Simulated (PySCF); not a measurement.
An unknown is described by computed data only.

Formula: C5H6ClNSi.

- 1H NMR: chemical shifts (computed TMS as zero) by class: 6.30 (1 H), 5.15 (1 H), 4.82 (1 H), 4.64 (1 H), 3.58 (1 H), 3.06 (1 H) ppm [GIAO PBE0/pcSseg-1]
- Rotational structure: rotational constants A, B, C: 1.939, 1.052, 0.795 GHz [GFN2-xTB]
- NMR, other nuclei: isotropic shieldings of nuclei other than C and H, by class: -34 (1 N), 381 (1 Si), 831 (1 Cl) ppm [GIAO PBE0/pcSseg-1]
- UV, strongest line: among the 8 lowest singlet transitions: S4 at 6.96 eV (178 nm, f = 0.183) [TDDFT wB97X-D/def2-SVPD]
- Dipole: 3.85 D [wB97X-D/def2-SVPD]
- Triplet: lowest triplet excitation (Tamm–Dancoff): 4.41 eV [TDA wB97X-D/def2-SVPD]
- Polarisability: 97.7 au [wB97X-D/def2-SVPD]
- 13C NMR: chemical shifts (computed TMS as zero) by class: 168.1 (1 C), 143.6 (1 C), 119.6 (1 C), 52.2 (1 C), 21.2 (1 C) ppm [GIAO PBE0/pcSseg-1]

The electronic properties come from PySCF, for the isolated species, density fitting. Levels stand in brackets. Geometry: GFN2-xTB, one conformer, isolated molecule. NMR classes are plain means over equivalent atoms (diastereotopic ones count apart unless rotation or inversion swaps them), as if these changed places fast.

**Question.** What is the compound? Reason from the data.

**Answer.** Numbering: `[N:1]#[C:2][CH2:3][C:4]1=[CH:5][SiH2:6][C@@H:7]1[Cl:8]`. Its formula, C5H6ClNSi, gives 4 degrees of unsaturation: 1 ring and 3 π bonds in the structure found. 5 carbons fall into 5 classes; from least to most shielded: fully substituted alkene carbon [C4] (168.1 ppm), alkene CH carbon [C5] (143.6 ppm), nitrile carbon [C2] (119.6 ppm), sp3 C–Cl carbon [C7] (52.2 ppm), sp3 carbon next to a nitrile [C3] (21.2 ppm). Hydrogen classes from least to most shielded: 1 H on an alkene CH carbon, C5 (6.30 ppm), 1 H on an SiH2 silicon, Si6 (5.15 ppm), 1 H on an SiH2 silicon, Si6 (4.82 ppm), 1 H on an sp3 C–Cl carbon, C7 (4.64 ppm), 1 H on an sp3 carbon next to a nitrile, C3 (3.58 ppm), 1 H on an sp3 carbon next to a nitrile, C3 (3.06 ppm). The other shieldings belong to: -34 ppm, nitrile nitrogen [N1]; 381 ppm, SiH2 silicon [Si6]; 831 ppm, alkyl chlorine [Cl8]. The optimised geometry has point group C1 and is an asymmetric top. Structure: `N#CCC1=C[SiH2][C@@H]1Cl`. Computed isomers that give other values at the same levels: `C[Si@]1(Cl)CC=C1C#N` (smallest rotational constant: 0.917 GHz; this holds for the one conformer computed); `N#C[C@@]1([SiH3])C=C(Cl)C1` (13C chemical shifts (computed TMS as zero) by class: 146.2 (1 C), 140.8 (1 C), 124.0 (1 C), 49.3 (1 C), 19.9 (1 C) ppm); `[SiH3]c1ccc(Cl)cn1` (13C chemical shifts (computed TMS as zero) by class: 164.2 (1 C), 154.7 (1 C), 143.8 (1 C), 140.7 (1 C), 137.2 (1 C) ppm). The assignments are read from this structure; whether some other isomer fits the data as well wasn't checked. The mirror image fits equally.

Shape of the structure used: `[N:1]#[C:2][CH2:3][C:4]1=[CH:5][SiH2:6][C@@H:7]1[Cl:8]`: C2–C3–C4–C5 -109°.

Cost: 5 timed runs behind this (inputs of 14 atoms) took 31 to 67 s of wall time each (median 55 s), on one thread of various Arm Neoverse and Intel Xeon processors. Among them: PBE0/pcSseg-1 NMR shielding (3 runs), 31 to 62 s each; TDDFT wB97X-D/def2-SVPD, 55 s. Each time covers all that its run computed. The hosts were shared with other jobs.
